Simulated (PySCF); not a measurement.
## A survey of 17O NMR shifts

In vacuum, single conformer, averaged over atoms made equivalent by symmetry, fast rotation or ring inversion, relativity neglected. GFN2-xTB structure; NMR shieldings at PBE0/pcSseg-1/GIAO; PySCF 2.14.0 with density-fitted response routines.

Shieldings were converted by a linear fit to measured shifts: 17O: δ = 266.70 − 0.911σ (rms 10.7 ppm, 155 shifts, 12.2 ppm with the 3 outliers that the fit left out vs liquid water, solution or neat liquid). A few per cent of atoms miss by over 2 rms, more outside the fitted compound classes.

**Question.** Give the 17O shifts of `C[P@](=O)(O)c1cccc(F)c1`, `CO/C([SiH3])=C\[SiH2]F`, `C#CC(=C)c1conc1F`.

**Answer.** 
```csv
compound,environment,δ (ppm)
[CH3:1][P@:2](=[O:3])([OH:4])[c:5]1[cH:6][cH:7][cH:8][c:9]([F:10])[cH:11]1,O3: P=O oxygen,90.1
[CH3:1][P@:2](=[O:3])([OH:4])[c:5]1[cH:6][cH:7][cH:8][c:9]([F:10])[cH:11]1,"O4: oxygen bonded to P, H",65.0
CO/C([SiH3])=C\[SiH2]F,ether oxygen,97.7
C#CC(=C)c1conc1F,aromatic ring oxygen,276.6
```

**Question.** Match the shifts 423.8, 280.5, 115.6, 55.0, -38.7 ppm to `Fc1cccc2cnoc12`, `C#CC#CC[SiH2]OC`, `O=C=Pc1ccsc1`, `O=C=Nc1ccccc1F`, `N#Cc1cccc(O)c1F`.

**Answer.** 423.8: O=C=Pc1ccsc1 (carbonyl oxygen); 280.5: Fc1cccc2cnoc12 (aromatic ring oxygen); 115.6: O=C=Nc1ccccc1F (carbonyl oxygen); 55.0: N#Cc1cccc(O)c1F (phenol-type oxygen); -38.7: C#CC#CC[SiH2]OC (oxygen bonded to C, Si).

Run times: 8 timed runs behind this (PBE0/pcSseg-1 NMR shielding; inputs of 11 to 19 atoms) took 23 to 82 s of wall time each (median 53 s), on one thread of various Arm Neoverse and Intel Xeon processors (where recorded). Some hosts were shared with other jobs.
